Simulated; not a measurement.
The numbers below are computed, except where a source is named.
Cm IV, 93 electrons, occupied as [Rn] 5f7. Code: a radial shooting solver on a logarithmic mesh with Libxc functionals. Model: Dirac Kohn-Sham, PBE, spin-unpolarised, spherical densities, point nucleus; open shells are shared between the two j in proportion to 2j + 1. Some entries of the table are withheld. Estimate them.

| orbital | occ. | eigenvalue (eV) | <r> (bohr) | r(max) (bohr) |
|---|---|---|---|---|
| 1s1/2 | 2 | -128666.9 | 0.01278 | 0.007484 |
| 2s1/2 | 2 | -24446.13 | 0.05281 | 0.04538 |
| 2p1/2 | 2 | -23594.82 | 0.04253 | 0.03200 |
| 2p3/2 | 4 | -18850.19 | 0.05334 | 0.04148 |
| 3s1/2 | 2 | -6274.871 | 0.1378 | 0.1284 |
| 3p1/2 | 2 | (1) | 0.1292 | 0.1186 |
| 3p3/2 | 4 | (2) | 0.1486 | 0.1373 |
| 3d3/2 | 4 | -4189.073 | 0.1278 | 0.1053 |
| 3d5/2 | 6 | -3970.624 | 0.1334 | 0.1102 |
| 4s1/2 | 2 | -1658.679 | 0.2984 | 0.2853 |
| 4p1/2 | 2 | -1483.418 | 0.2961 | 0.2809 |
| 4p3/2 | 4 | -1188.973 | 0.3337 | 0.3167 |
| 4d3/2 | 4 | -914.4700 | (3) | 0.3038 |
| 4d5/2 | 6 | -861.1950 | (4) | 0.3139 |
| 4f5/2 | 6 | -499.7823 | 0.3250 | (5) |
| 4f7/2 | 8 | -485.3985 | 0.3303 | (6) |
| 5s1/2 | 2 | -396.2536 | 0.6136 | 0.5860 |
| 5p1/2 | 2 | -326.1401 | 0.6352 | 0.6006 |
| 5p3/2 | 4 | -252.8469 | 0.7149 | 0.6732 |
| 5d3/2 | 4 | -150.8648 | 0.7897 | (7) |
| 5d5/2 | 6 | -139.9316 | 0.8173 | (8) |
| 6s1/2 | 2 | -79.6848 | 1.343 | 1.234 |
| 6p1/2 | 2 | -58.8550 | 1.488 | 1.339 |
| 6p3/2 | 4 | -46.6597 | 1.717 | 1.535 |
| 5f5/2 | 3 | -31.2442 | 1.187 | 0.9095 |
| 5f7/2 | 4 | -29.8204 | 1.219 | 0.9275 |

Answer. 
(1) 3p1/2 eigenvalue (eV): -5889.877
(2) 3p3/2 eigenvalue (eV): -4784.235
(3) 4d3/2 <r> (bohr): 0.3287
(4) 4d5/2 <r> (bohr): 0.3397
(5) 4f5/2 r(max) (bohr): 0.2643
(6) 4f7/2 r(max) (bohr): 0.2686
(7) 5d3/2 r(max) (bohr): 0.7191
(8) 5d5/2 r(max) (bohr): 0.7423

Cost: the run behind this took 0.2 s of wall time on one thread of Arm Neoverse V2. The host was shared with other jobs.
